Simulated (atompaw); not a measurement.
# Plane-wave convergence, PAW (atompaw) potential for oxygen (O)

```
Element                 : oxygen
Generator               : atompaw 4.2.0.5
Type                    : PAW
Functional              : LDA (PW92)
Relativity              : scalar-relativistic
Frozen core             : [He]
Valence charge          : 6
Reference configuration : 2s2 2p2 (charge +2)
Partial waves           : 2s (bound): rc 1.20 bohr; 2s channel at -0.35 Ry: rc 1.20 bohr; 2p (bound): rc 1.20 bohr; 2p channel at -2.55 Ry: rc 1.20 bohr; 3d channel at 0.3 Ry: rc 1.10 bohr
Local potential         : bessel scheme, radius 1.00 bohr
Core correction         : smooth core density matched at 0.80 bohr
Augmentation charge     : sinc compensation charge, radius 0.95 bohr; PAW radius 1.20 bohr; waves and projectors: custom polynom2 7 10 vanderbiltortho
```

The pseudo-atom Hamiltonian at the reference potential is diagonalised in spherical Bessel functions j_l(qr) that vanish at 20 bohr, with q² up to the cutoff. All-electron valence levels (Ry): 2s -4.2646, 2p -3.1866.

Task: How do the lowest levels (Ry) of each channel move with the cutoff, and are there ghosts?

Result:

```tsv
cutoff (Ry)	s #1	s #2	p #1	d #1	f #1	f #2	Σ f·Δε (mRy)
8	-4.1365	-1.0056	-2.2384	-0.5572	-0.2560	-0.1410	2151.9
25	-4.2643	-1.0390	-3.1767	-0.5686	-0.2561	-0.1411	19.8
50	-4.2645	-1.0391	-3.1814	-0.5689	-0.2561	-0.1411	9.8
100	-4.2646	-1.0391	-3.1831	-0.5689	-0.2561	-0.1411	6.5
180	-4.2646	-1.0391	-3.1838	-0.5689	-0.2561	-0.1411	4.9
400	-4.2646	-1.0391	-3.1863	-0.5691	-0.2561	-0.1411	0.0
```

Result: no extra level below or beside the all-electron valence levels (s, p, d, f tested); 10 mRy is reached at 50 Ry and 1 mRy at 300 Ry.

Run time: the atompaw run behind this took 0.43 s on one thread (processor not recorded).
